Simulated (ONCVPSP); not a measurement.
Building the ONCV potential for copper (Wu-Cohen, scalar-relativistic).

ONCVPSP 4.0.1 was run on this input:

```
# ATOM AND REFERENCE CONFIGURATION
# atsym  z   nc   nv     iexc    psfile
  Cu 29.00    5    3  -118130      upf
#
#   n    l    f
    1    0    2.00
    2    0    2.00
    2    1    6.00
    3    0    2.00
    3    1    6.00
    3    2   10.00
    4    0    0.75
    4    1    0.25
#
# PSEUDOPOTENTIAL AND OPTIMIZATION
# lmax
    2
#
#   l,   rc,      ep,       ncon, nbas, qcut
    0    1.80    0.00    5    9    4.50
    1    3.40    0.00    4    7    2.20
    2    1.25    0.00    4    8   11.30
#
# LOCAL POTENTIAL
# lloc, lpopt,  rc(5),   dvloc0
    2    5    1.25    0.00
#
# VANDERBILT-KLEINMAN-BYLANDER PROJECTORs
# l, nproj, debl
    0    2    0.50
    1    2    2.00
    2    0    3.30
#
# MODEL CORE CHARGE
# icmod, fcfact, rcfact
    3    4.75    1.80
#
# LOG DERIVATIVE ANALYSIS
# epsh1, epsh2, depsh
   -2.00    5.00    0.02
#
# OUTPUT GRID
# rlmax, drl
    6.00    0.01
#
# TEST CONFIGURATIONS
# ncnf
    4
# nvcnf
#   n    l    f
    3
    3    2   10.00
    4    0    1.00
    4    1    0.00
#
    3
    3    2   10.00
    4    0    0.00
    4    1    0.00
#
    3
    3    2    9.00
    4    0    0.00
    4    1    0.00
#
    3
    3    2   10.00
    4    0    0.00
    4    1    1.00
#
```

Command:

```bash
oncvpsp.x < Cu.dat > Cu.out
```

The program printed (shortened: citation, most of the input echo, consistency checks and plot data are left out):

```
ONCVPSP  (Optimized Norm-Conservinng Vanderbilt PSeudopotential)
scalar-relativistic version 4.0.1

#   n    l    f        energy (Ha)
    1    0    2.00    -3.2520910E+02
    2    0    2.00    -3.9049262E+01
    2    1    6.00    -3.3720931E+01
    3    0    2.00    -4.2292350E+00
    3    1    6.00    -2.6706077E+00
    3    2   10.00    -2.0854401E-01
    4    0    0.75    -1.8517397E-01
    4    1    0.25    -3.3978966E-02

Reference configufation results
  iterations    40
  all-electron total energy (Ha)   -1.65436531D+03

Begin loop to  construct optimized pseudo wave functions
and semi-local pseudopoentials for all angular momenta

   Wellstate for l =  0  n =  5
     eigenvalue =   0.3148
     asymptotic potential =   0.8148
     half-point radius =  6.4256

Calculating optimized projector #   1

 for l=   0

    Fraction of norm inside rc  0.170018
    Optimizing pswf for qcut=   4.51 a_B^-1,  ecut=  10.16 Ha
    Residual kinetic energy error=  3.17D-04 Ha

    Energy error per electron        Cutoff
         Ha          eV             Ha
         0.01000     0.27211        3.17
         0.00100     0.02721        5.44
         0.00010     0.00272       50.20
         0.00001     0.00027       68.71

Calculating optimized projector #   2

 for l=   0

    Fraction of norm inside rc  0.105527
    Optimizing pswf for qcut=   4.51 a_B^-1,  ecut=  10.16 Ha
    Residual kinetic energy error=  5.57D-05 Ha

    Energy error per electron        Cutoff
         Ha          eV             Ha
         0.01000     0.27211        3.80
         0.00100     0.02721        6.19
         0.00010     0.00272        8.92
         0.00001     0.00027       81.03

   Wellstate for l =  1  n =  7
     eigenvalue =   1.9660
     asymptotic potential =   2.4660
     half-point radius =  6.0374

Calculating optimized projector #   1

 for l=   1

    Fraction of norm inside rc  0.282333
    Optimizing pswf for qcut=   2.21 a_B^-1,  ecut=   2.43 Ha
    Residual kinetic energy error=  5.86D-06 Ha

    Energy error per electron        Cutoff
         Ha          eV             Ha
         0.01000     0.27211        0.67
         0.00100     0.02721        1.27
         0.00010     0.00272        1.78
         0.00001     0.00027        2.66

Calculating optimized projector #   2

 for l=   1

    Fraction of norm inside rc  0.240025
    Optimizing pswf for qcut=   2.21 a_B^-1,  ecut=   2.43 Ha
    Residual kinetic energy error=  1.19D-01 Ha

    Energy error per electron        Cutoff
         Ha          eV             Ha
         0.01000     0.27211        3.23
         0.00100     0.02721        5.73
         0.00010     0.00272       15.40
         0.00001     0.00027       18.19

Calculating optimized projector #   1

 for l=   2

    Fraction of norm inside rc  0.729008
    Optimizing pswf for qcut=  11.31 a_B^-1,  ecut=  64.00 Ha
    Residual kinetic energy error=  1.01D-04 Ha

    Energy error per electron        Cutoff
         Ha          eV             Ha
         0.01000     0.27211       48.64
         0.00100     0.02721       56.51
         0.00010     0.00272       65.00
         0.00001     0.00027      165.90

Construct Vanderbilt / Kleinmman-Bylander projectors

B matrix Hermiticity error, ll=   0
   1   2    1.3512E-05

  Orthonormal projector coefficients  2.3555E+01  6.4782E+00

B matrix Hermiticity error, ll=   1
   1   2    1.6956E-05

  Orthonormal projector coefficients  7.4270E+00  2.3421E-01

Model core correction analysis
  based on d2Exc/dn_idn_j

d2excae - all-electron derivatives

   -2.448445D-02   -7.904112D-03   -2.675123D-03
   -7.898581D-03   -4.119754D-02   -2.741057D-02
   -2.676124D-03   -2.750453D-02   -3.542733D-02

d2excps - pseudofunction derivatives with no core correction

   -3.956477D-02   -8.297257D-03   -2.759938D-03
   -8.291410D-03   -4.119937D-02   -2.724935D-02
   -2.760908D-03   -2.734526D-02   -3.536258D-02

rms 2nd derivative error    5.030959E-03

rmatch, rhocmatch    0.6963   25.1006

Teter function model core charge with specified parameters

d2excps - pseudofunction derivatives with core correction

   -2.087356D-02   -7.852866D-03   -2.664832D-03
   -7.847414D-03   -4.151416D-02   -2.732606D-02
   -2.665802D-03   -2.742144D-02   -3.537783D-02

rms 2nd derivative error    1.209257E-03

Pseudoatom total energy  -49.294981

Diagnostic tests using Vanderbilt-Kleinman-Bylander pseudopotentials
  1 or more projectors used as specified by nproj input data

   l    rcore       rmatch      e in        delta e   norm test  slope test

   0   1.8024813   1.8572085  -0.1851740  -0.0000001   1.0000188   1.0000136
run_diag: lschvkbbe ERROR   2   1   0  60  3.14826036E-01  3.09590872E-01
   0   1.8024813   1.8572085   0.3148260  -0.0052352   0.9983327   1.0244309

   1   3.4186504   3.5224481  -0.0339790  -0.0000001   0.9999502   0.9999125
   1   3.4186504   3.5224481   1.9660210   0.0000051   1.0000400   1.0000400

   2   1.2513936   1.2893886  -0.2085440  -0.0000022   0.9999961   1.0000055

 Testing for bound ghosts
   n   l    E NL Schr. Eq   E Basis Diag.   E Cutoff

       0                       -3.561257    106.53  WARNING - GHOST(-)
   1   0       -0.185174       -0.161116    106.53

   2   1       -0.033979       -0.027505     18.89

 Testing for highly-localized positive-energy ghosts
       l    <radius>/rc     E Basis Diag.   E Cutoff

       0        0.934897       13.328910    106.53  WARNING - GHOST(+)

       1        0.196330        0.023867     18.89  WARNING - GHOST(+)

Test configuration 0

   n   l     f        eae           eps        diff
   1   0  2.0000 -325.20910014
   2   0  2.0000  -39.04926234
   2   1  6.0000  -33.72093052
   3   0  2.0000   -4.22923496
   3   1  6.0000   -2.67060769
   3   2 10.0000   -0.20854401   -0.20854624   -2.23D-06
   4   0  0.7500   -0.18517397   -0.18517405   -8.08D-08
   4   1  0.2500   -0.03397897   -0.03397906   -9.56D-08

    Total energies and differences
      AE_ref= -1.65436531D+03  AE_tst= -1.65436531D+03  dif=  0.00D+00
      PS_ref= -4.92949811D+01  PS_tst= -4.92949811D+01  dif= -2.27D-13
      PSP excitation error=  2.27D-13

Test configuration 1

   n   l     f        eae           eps        diff
   1   0  2.0000 -325.18673139
   2   0  2.0000  -39.02837778
   2   1  6.0000  -33.69992770
   3   0  2.0000   -4.20681138
   3   1  6.0000   -2.64800221
   3   2 10.0000   -0.18614002   -0.18646259   -3.23D-04
   4   0  1.0000   -0.16928031   -0.16916750    1.13D-04

    Total energies and differences
      AE_ref= -1.65436531D+03  AE_tst= -1.65440245D+03  dif= -3.71D-02
      PS_ref= -4.92949811D+01  PS_tst= -4.93321151D+01  dif= -3.71D-02
      PSP excitation error= -7.66D-06

Test configuration 2

psatom: WARNING lschvkbb convergence error n,l,iter=   2   1   7
ea(ii),et,emin,emax -4.471556E-02 -4.918711E-02 -4.918711E-02 -4.918711E-02
run_config: WARNING for fully non-local PS atom, stg. 1
 WARNING no output for configuration 3

Test configuration 3

psatom: WARNING lschvkbb convergence error n,l,iter=   2   1   3
ea(ii),et,emin,emax -3.397906E-02 -3.737697E-02 -3.737697E-02 -3.737697E-02
run_config: WARNING for fully non-local PS atom, stg. 1
 WARNING no output for configuration 4

Test configuration 4

psatom: WARNING lschvkbb convergence error n,l,iter=   2   1  12
ea(ii),et,emin,emax -3.855982E-02 -4.000362E-02 -4.000362E-02 -4.000362E-02
run_config: WARNING for fully non-local PS atom, stg. 1
 WARNING no output for configuration 5
```

Note: ghosts flagged at negative energy: s at -96.9 eV; GHOST(+) flagged for p at 0.65 eV, s at 362.7 eV. A true bound ghost makes a file unfit for plane-wave use.

The run took about 12 s on one core of a shared server CPU.
